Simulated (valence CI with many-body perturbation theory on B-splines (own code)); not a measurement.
**E1 transitions of Es17+**

Calculated by valence CI with perturbative core correlation (CI+MBPT): four valence electrons over a frozen Dirac-Fock core [Xe] 4f14 5d10, radial functions for each j: 8 s, 8 p, 9 d, 9 f, 6 g, 3 h, 2 i, with the one-electron correlation potential Σ1 (screened to all orders), the two-electron term Σ2, the three-electron term Σ3, Breit, model QED; selected single and double excitations, second order for the rest, scaled by the run's own slope (own B-spline code, finite nucleus).

No measured spectrum was set against this ion. As an estimate, terms of the open shell hold to a few per cent of their energy, and close levels can change places; configurations with another count of f electrons can be misplaced by thousands of cm⁻¹. Core correlation moves these levels by up to 20000 cm⁻¹, and in measured spectra 5 to 20 % of such shifts remained as error; rates that hang on mixing are uncertain with them.

Lines 1 to 50 of 220 in falling wavelength, among levels below 33.184 eV, chosen from the strongest by gf and those to the six lowest levels. Wavelengths and rates use the calculated energies, so an error of 2000 cm⁻¹ moves a line at 578.3 Å by 1.2 % and its rate by three times that or more. Electric multipoles are in the length gauge, E1 and E2 with the static RPA response of the core. Weak lines are less certain than strong ones. Lines between different terms over intervals too small for the method are left out, as are lines whose strength nearly cancels. Where a level lies close to another of its J and parity, the split of strength between their lines is uncertain. The highest levels of a list are the least certain.

Levels are named by their leading jj configuration (3d3/2^4 stands for four electrons in 3d with j = 3/2), which in mixed levels can hold well under half, so a name can repeat and another be missing. Letters in brackets count levels of one name in rising energy.

| λ vac (Å) | Upper | Lower | A (s⁻¹) | S (a.u.) with core polarisation | S without |
| --- | --- | --- | --- | --- | --- |
| 578.3 | (5f5/2^3 6s) J=4 | (5f5/2 5f7/2 6s^2) J=3 | 1.63e+05 | 1.40e-04 | 2.03e-04 |
| 570.8 | (5f5/2^3 6s) J=4 | (5f5/2 5f7/2 6s^2) J=4 | 2.88e+06 | 2.38e-03 | 3.51e-03 |
| 563.2 | (5f5/2^3 6s) J=4 | (5f5/2 6s^2 6p1/2) J=3 | 7.26e+04 | 5.76e-05 | 8.35e-05 |
| 557.7 | (5f5/2^3 6s) J=4 | (5f5/2 5f7/2 6s^2) J=5 | 3.36e+04 | 2.59e-05 | 3.75e-05 |
| 546.1 | (5f5/2^3 6s) J=5 | (5f5/2 5f7/2 6s^2) J=4 | 7.43e+06 | 6.56e-03 | 9.66e-03 |
| 539.6 | (5f5/2 5f7/2 6s 6p1/2) J=5 [a] | (5f7/2 6s^2 6p1/2) J=4 | 1.71e+07 | 1.46e-02 | 2.12e-02 |
| 534.1 | (5f5/2^3 6s) J=5 | (5f5/2 5f7/2 6s^2) J=5 | 6.90e+06 | 5.71e-03 | 8.40e-03 |
| 534.0 | (5f5/2^2 5f7/2 6s) J=6 [b] | (5f7/2^2 6s^2) J=6 | 1.30e+07 | 1.27e-02 | 1.87e-02 |
| 533.6 | (5f5/2^2 5f7/2 6s) J=2 [a] | (5f5/2 5f7/2 6s^2) J=2 | 3.22e+07 | 1.21e-02 | 1.77e-02 |
| 533.2 | (5f5/2^2 6s 6p1/2) J=4 [a] | (5f5/2 5f7/2 6s^2) J=3 | 1.58e+06 | 1.06e-03 | 1.52e-03 |
| 530.5 | (5f5/2^2 5f7/2 6s) J=5 [b] | (5f7/2^2 6s^2) J=4 | 2.20e+07 | 1.79e-02 | 2.63e-02 |
| 526.8 | (5f5/2^2 6s 6p1/2) J=4 [a] | (5f5/2 5f7/2 6s^2) J=4 | 3.08e+06 | 2.00e-03 | 2.94e-03 |
| 524.1 | (5f5/2^3 6s) J=2 [a] | (5f5/2 5f7/2 6s^2) J=3 | 3.48e+07 | 1.23e-02 | 1.82e-02 |
| 520.3 | (5f5/2^2 6s 6p1/2) J=4 [a] | (5f5/2 6s^2 6p1/2) J=3 | 1.97e+06 | 1.24e-03 | 1.74e-03 |
| 515.6 | (5f5/2^2 6s 6p1/2) J=4 [a] | (5f5/2 5f7/2 6s^2) J=5 | 7.37e+06 | 4.49e-03 | 6.63e-03 |
| 512.5 | (5f5/2^3 6s) J=2 [b] | (5f5/2 5f7/2 6s^2) J=3 | 1.82e+07 | 6.05e-03 | 8.99e-03 |
| 511.6 | (5f5/2^3 6s) J=2 [a] | (5f5/2 6s^2 6p1/2) J=3 | 7.43e+05 | 2.45e-04 | 3.74e-04 |
| 510.7 | (5f5/2 5f7/2 6s 6p1/2) J=4 [a] | (5f7/2 6s^2 6p1/2) J=3 | 2.16e+07 | 1.28e-02 | 1.87e-02 |
| 509.8 | (5f5/2^3 6s) J=3 | (5f5/2 6s^2 6p1/2) J=2 | 2.10e+07 | 9.59e-03 | 1.43e-02 |
| 509.2 | (5f5/2 5f7/2^2 6s) J=3 | (5f7/2^2 6s^2) J=2 | 7.35e+07 | 3.35e-02 | 4.92e-02 |
| 506.0 | (5f5/2^2 5f7/2 6s) J=7 [a] | (5f7/2^2 6s^2) J=6 | 3.04e+07 | 2.92e-02 | 4.28e-02 |
| 502.3 | (5f5/2 5f7/2 6s 6p1/2) J=1 | (5f7/2^2 6s^2) J=2 | 4.23e+07 | 7.94e-03 | 1.16e-02 |
| 500.6 | (5f5/2^3 6s) J=2 [b] | (5f5/2 6s^2 6p1/2) J=3 | 7.41e+07 | 2.29e-02 | 3.40e-02 |
| 498.9 | (5f5/2^3 6s) J=4 | (5f5/2^2 6s^2) J=4 | 3.26e+07 | 1.80e-02 | 2.64e-02 |
| 498.6 | (5f5/2^2 5f7/2 6s) J=2 [b] | (5f5/2 6s^2 6p1/2) J=2 | 3.92e+07 | 1.20e-02 | 1.75e-02 |
| 498.5 | (5f5/2^2 5f7/2 6s) J=6 [a] | (5f5/2 5f7/2 6s^2) J=5 | 1.02e+07 | 8.12e-03 | 1.19e-02 |
| 496.7 | (5f5/2^2 5f7/2 6s) J=5 [c] | (5f7/2^2 6s^2) J=6 | 1.68e+07 | 1.12e-02 | 1.65e-02 |
| 496.4 | (5f5/2^2 5f7/2 6s) J=7 [b] | (5f7/2^2 6s^2) J=6 | 7.26e+07 | 6.57e-02 | 9.65e-02 |
| 493.4 | (5f5/2^2 5f7/2 6s) J=2 [d] | (5f5/2 5f7/2 6s^2) J=1 | 6.32e+07 | 1.87e-02 | 2.75e-02 |
| 492.6 | (5f5/2^3 6s) J=3 | (5f5/2 5f7/2 6s^2) J=3 | 4.97e+04 | 2.05e-05 | 2.27e-05 |
| 491.5 | (5f5/2^2 5f7/2 6s) J=5 [a] | (5f5/2 5f7/2 6s^2) J=4 | 4.83e+07 | 3.11e-02 | 4.57e-02 |
| 491.3 | (5f5/2^2 5f7/2 6s) J=2 [a] | (5f5/2 5f7/2 6s^2) J=3 | 1.28e+07 | 3.75e-03 | 5.47e-03 |
| 489.1 | (5f5/2^2 5f7/2 6s) J=3 [a] | (5f5/2 5f7/2 6s^2) J=3 | 1.82e+06 | 7.35e-04 | 1.08e-03 |
| 488.2 | (5f5/2^2 5f7/2 6s) J=1 [b] | (5f5/2 5f7/2 6s^2) J=2 | 7.51e+07 | 1.29e-02 | 1.89e-02 |
| 487.8 | (5f5/2^2 5f7/2 6s) J=4 [a] | (5f5/2 5f7/2 6s^2) J=3 | 6.28e+07 | 3.24e-02 | 4.74e-02 |
| 487.1 | (5f5/2^3 6s) J=3 | (5f5/2 5f7/2 6s^2) J=4 | 5.58e+05 | 2.23e-04 | 3.30e-04 |
| 486.9 | (5f5/2^2 6s 6p1/2) J=5 | (5f5/2 5f7/2 6s^2) J=4 | 5.68e+05 | 3.56e-04 | 5.23e-04 |
| 485.5 | (5f5/2 5f7/2 6s 6p1/2) J=4 [b] | (5f7/2 6s^2 6p1/2) J=4 | 4.03e+07 | 2.05e-02 | 3.04e-02 |
| 483.7 | (5f5/2^2 5f7/2 6s) J=3 [a] | (5f5/2 5f7/2 6s^2) J=4 | 1.99e+07 | 7.77e-03 | 1.14e-02 |
| 483.5 | (5f5/2^2 5f7/2 6s) J=6 [b] | (5f5/2 5f7/2 6s^2) J=6 | 1.51e+07 | 1.10e-02 | 1.61e-02 |
| 482.6 | (5f5/2 5f7/2 6s 6p1/2) J=5 [a] | (5f5/2 5f7/2 6s^2) J=6 | 5.39e+07 | 3.29e-02 | 4.84e-02 |
| 482.4 | (5f5/2^2 5f7/2 6s) J=4 [a] | (5f5/2 5f7/2 6s^2) J=4 | 5.30e+06 | 2.65e-03 | 3.91e-03 |
| 482.1 | (5f5/2^2 5f7/2 6s) J=2 [b] | (5f5/2 5f7/2 6s^2) J=3 | 7.07e+05 | 1.95e-04 | 2.96e-04 |
| 481.7 | (5f5/2^2 5f7/2 6s) J=5 [a] | (5f5/2 5f7/2 6s^2) J=5 | 2.48e+06 | 1.50e-03 | 2.20e-03 |
| 481.6 | (5f5/2^3 6s) J=3 | (5f5/2 6s^2 6p1/2) J=3 | 7.24e+07 | 2.79e-02 | 4.17e-02 |
| 480.8 | (5f5/2^2 5f7/2 6s) J=3 [d] | (5f5/2 5f7/2 6s^2) J=2 | 1.07e+08 | 4.12e-02 | 6.04e-02 |
| 480.3 | (5f5/2^2 5f7/2 6s) J=2 [a] | (5f5/2 6s^2 6p1/2) J=3 | 1.12e+07 | 3.06e-03 | 4.56e-03 |
| 480.1 | (5f5/2 5f7/2 6s 6p1/2) J=5 [c] | (5f7/2 6s^2 6p1/2) J=4 | 2.39e+07 | 1.43e-02 | 2.12e-02 |
| 480.0 | (5f5/2^2 5f7/2 6s) J=2 [c] | (5f5/2 6s^2 6p1/2) J=2 | 8.02e+07 | 2.19e-02 | 3.18e-02 |
| 480.0 | (5f5/2^3 6s) J=5 | (5f5/2^2 6s^2) J=4 | 2.46e+07 | 1.48e-02 | 2.16e-02 |

Time and hardware: the calculation behind this took 9.9 min on one thread of Intel Xeon at 2.3 GHz. The host was shared, so the time is rough.
